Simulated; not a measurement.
Results at the PBE0-D4/def2-TZVP geometry: LUMO energy (PBE0/def2-TZVPP) -1.46 eV; size of the dipole moment (PBE/def2-TZVPP) 1.70 D; LUMO energy (B3LYP/def2-TZVPP) -1.64 eV.

Each molecule was computed in one conformer, which needn't be the lowest.

Which molecule gave them?
A. `BNC(O)F`
B. `C=[C](O)[SnH2][AlH2]`
C. `O[SiH2]N1C=C1S`
D. `C1C[Se]C1`

B. The others give `O[SiH2]N1C=C1S`: -0.69, 2.07, -0.92; `C1C[Se]C1`: -0.42, 1.77, -0.67; `BNC(O)F`: -0.32, 1.74, -0.57.

B3LYP here is the variant with VWN-RPA as its local correlation; programs differ in this.

Wall-clock times of runs on species here: PBE0-D4/def2-TZVP relaxation (4 runs), 19 to 54 s each. They ran on 2 to 4 threads of various AMD EPYC and Arm Neoverse processors, plus one NVIDIA H100 GPU for one of the runs. Shared hosts and GPUs; development build.
